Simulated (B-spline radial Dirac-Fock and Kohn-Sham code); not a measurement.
## Internal conversion coefficients of Cm at 64.1 keV

Z = 96 (curium), transition energy 64.1 keV. Calculated with an atomic code on a B-spline grid, using a Dirac-Hartree-Slater potential of the neutral atom with a Latter tail (no hole, which puts coefficients of high multipoles low close above an edge), finite nucleus with surface currents. The K shell is not open to conversion at this energy. Subshells that would emit electrons below 1 keV are left out.

The run's input, task.json:

```json
{"items": [{
  "Z": 96,
  "q": 0,
  "cfg": [[1, 0, 2], [2, 0, 2], [2, 1, 6], [3, 0, 2], [3, 1, 6], [3, 2, 10], [4, 0, 2], [4, 1, 6], [4, 2, 10], [4, 3, 14], [5, 0, 2], [5, 1, 6], [5, 2, 10], [5, 3, 7], [6, 0, 2], [6, 1, 6], [6, 2, 1], [7, 0, 2]],
  "A": 247,
  "rrms": 5.8153,
  "do": "conversion",
  "gamma": [64.1],
  "edges": {"L1": 24526.0, "L2": 23651.0, "L3": 18970.0, "M1": 6337.0, "M2": 5937.0, "M3": 4838.0, "M4": 4224.0, "M5": 4009.0, "N1": 1684.0, "N2": 1498.0, "N3": 1207.0, "N4": 916.0, "N5": 862.0, "N6": 484.0, "N7": 470.0, "O1": 383.0, "O2": 313.0, "O3": 229.0, "O4": 124.0, "O5": 110.0, "P1": 60.11}
}]}
```

Run with: `python xray2_run.py task.json out`

```tsv
subshell	electron energy (keV)	E4	E5	M1	M2	M3
L1	39.57	1050	11200	17.1	376	4070
L2	40.45	39300	497000	2.21	31.9	368
L3	45.13	26100	339000	0.0863	140	13900
M1	57.76	555	8160	4.15	106	1560
M2	58.16	17300	300000	0.598	10.5	160
M3	59.26	9670	149000	0.0234	42.0	4650
M4	59.88	6620	376000	0.00229	0.790	70.5
M5	60.09	6640	313000	0.00119	0.0341	84.6
N1	62.42	189	3030	1.16	30.6	482
N2	62.60	5380	100000	0.167	3.05	49.5
N3	62.89	2880	46200	0.00646	11.9	1350
N4	63.18	2190	130000	0.000703	0.254	23.4
N5	63.24	2190	107000	0.000359	0.0107	27.6
N6	63.62	4.00	1800	8.42e-06	0.000234	0.0902
N7	63.63	10.1	2360	7.00e-06	0.000103	0.00359
total		124000	2.48e+06	25.9	767	27400
```

Task: For a pure E4 transition, what fraction of decays emits a photon?

Result: 1/(1 + α) = 8.09e-06 with the total α = 124000; the total includes the outer subshells that are not listed.
